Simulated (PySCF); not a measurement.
All values below come from PBE-D3(BJ)/def2-TZVP // B3LYP-D3(BJ)/def2-TZVP (PySCF). Gas-phase values, no solvent. One relaxed conformer stands for a flexible species; it need not be the lowest. Excitations are Tamm–Dancoff values on a coarser integration grid. The basis has no diffuse functions, so Rydberg states are missing or too high.

Reference species (SMILES): `[SiH2]=C=CC[SiH3]` (neutral, multiplicity 1).

```json
{
 "S1 excitation (TDA)": "3.81 eV",
 "HOMO–LUMO gap": "3.42 eV",
 "HOMO": "-5.29 eV"
}
```

Changed species: `C[SiH2]C=C=[SiH2]`.

Q: Give the shifts of the S1 excitation (TDA), HOMO–LUMO gap and HOMO.

A: the S1 excitation (TDA) decreases by 0.47 eV, to 3.34 eV; the HOMO–LUMO gap falls by 0.23 eV, to 3.19 eV; the HOMO rises by 0.12 eV, to -5.17 eV.
